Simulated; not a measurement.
Results of a calculation; reference values are marked as such.
All-electron atom: Si2+ in [Ne] 3s1.75 3d0.25 (fractional occupations, a model configuration). Level of theory: scalar-relativistic Kohn-Sham, SCAN, spin-unpolarised, spherical densities, finite nucleus; meta-GGA in the generalised Kohn-Sham scheme; Fermi nuclear charge, rms radius 3.1224 fm (a radial shooting solver on a logarithmic mesh with Libxc functionals).

Normalised radial functions P(r) = r R(r), r in bohr:

| r | 2s | 3s | 3d |
|---|---|---|---|
| 0.003585 | 0.0942 | 0.0290 | 0.0000 |
| 0.004074 | 0.1063 | 0.0327 | 0.0000 |
| 0.00463 | 0.1198 | 0.0369 | 0.0000 |
| 0.005263 | 0.1348 | 0.0415 | 0.0000 |
| 0.005981 | 0.1516 | 0.0467 | 0.0000 |
| 0.006744 | 0.1689 | 0.0520 | 0.0000 |
| 0.007665 | 0.1893 | 0.0583 | 0.0000 |
| 0.008711 | 0.2118 | 0.0653 | 0.0000 |
| 0.009901 | 0.2365 | 0.0729 | 0.0000 |
| 0.01125 | 0.2634 | 0.0812 | 0.0000 |
| 0.01279 | 0.2926 | 0.0901 | 0.0000 |
| 0.01454 | 0.3240 | 0.0998 | 0.0000 |
| 0.01652 | 0.3574 | 0.1101 | 0.0000 |
| 0.01878 | 0.3926 | 0.1209 | 0.0000 |
| 0.02117 | 0.4268 | 0.1314 | 0.0000 |
| 0.02406 | 0.4641 | 0.1428 | 0.0001 |
| 0.02735 | 0.5015 | 0.1543 | 0.0001 |
| 0.03108 | 0.5377 | 0.1653 | 0.0001 |
| 0.03533 | 0.5714 | 0.1756 | 0.0002 |
| 0.04015 | 0.6009 | 0.1845 | 0.0002 |
| 0.04563 | 0.6240 | 0.1914 | 0.0003 |
| 0.05186 | 0.6381 | 0.1954 | 0.0005 |
| 0.05895 | 0.6405 | 0.1957 | 0.0006 |
| 0.06646 | 0.6293 | 0.1917 | 0.0009 |
| 0.07554 | 0.5997 | 0.1818 | 0.0013 |
| 0.08585 | 0.5487 | 0.1652 | 0.0018 |
| 0.09758 | 0.4734 | 0.1408 | 0.0025 |
| 0.1109 | 0.3716 | 0.1080 | 0.0035 |
| 0.126 | 0.2421 | 0.0666 | 0.0048 |
| 0.1433 | 0.0841 | 0.0163 | 0.0066 |
| 0.1628 | -0.0984 | -0.0414 | 0.0090 |
| 0.1851 | -0.3012 | -0.1047 | 0.0122 |
| 0.2086 | -0.5029 | -0.1667 | 0.0161 |
| 0.2371 | -0.7200 | -0.2316 | 0.0215 |
| 0.2695 | -0.9268 | -0.2902 | 0.0285 |
| 0.3063 | -1.1111 | -0.3372 | 0.0374 |
| 0.3482 | -1.2553 | -0.3656 | 0.0485 |
| 0.3957 | -1.3490 | -0.3698 | 0.0623 |
| 0.4497 | -1.3838 | -0.3450 | 0.0793 |
| 0.5111 | -1.3565 | -0.2883 | 0.1000 |
| 0.5809 | -1.2705 | -0.1995 | 0.1246 |
| 0.655 | -1.1446 | -0.0896 | 0.1517 |
| 0.7444 | -0.9758 | 0.0493 | 0.1848 |
| 0.8461 | -0.7883 | 0.2033 | 0.2231 |
| 0.9616 | -0.6012 | 0.3631 | 0.2675 |
| 1.093 | -0.4301 | 0.5141 | 0.3172 |
| 1.242 | -0.2866 | 0.6448 | 0.3717 |
| 1.412 | -0.1768 | 0.7398 | 0.4275 |
| 1.605 | -0.1019 | 0.7871 | 0.4793 |
| 1.824 | -0.0533 | 0.7844 | 0.5248 |
| 2.056 | -0.0269 | 0.7360 | 0.5549 |
| 2.337 | -0.0117 | 0.6438 | 0.5702 |
| 2.656 | -0.0045 | 0.5237 | 0.5654 |
| 3.019 | -0.0015 | 0.3939 | 0.5422 |
| 3.431 | -0.0004 | 0.2713 | 0.5015 |
| 3.9 | -0.0001 | 0.1699 | 0.4438 |
| 4.432 | 0.0000 | 0.0961 | 0.3710 |
| 5.037 | 0.0000 | 0.0485 | 0.2907 |
| 5.725 | 0.0000 | 0.0216 | 0.2116 |
| 6.455 | 0.0000 | 0.0089 | 0.1456 |
| 7.337 | 0.0000 | 0.0029 | 0.0891 |
| 8.338 | 0.0000 | 0.0008 | 0.0491 |
| 9.477 | 0.0000 | 0.0002 | 0.0240 |
| 10.77 | 0.0000 | 0.0000 | 0.0102 |

2s: eigenvalue -166.15 eV, 1 radial node at r = 0.152 bohr, <r> = 0.564 bohr, 90 % of the charge inside 0.888 bohr. 3s: eigenvalue -29.315 eV, 2 radial nodes at r = 0.149, 0.713 bohr, <r> = 1.96 bohr, 90 % of the charge inside 2.91 bohr. 3d: eigenvalue -10.281 eV, 0 radial nodes, <r> = 3.08 bohr, 90 % of the charge inside 4.87 bohr.

Time and hardware: the calculation behind this took 0.1 s (wall time) on one thread (processor not recorded).
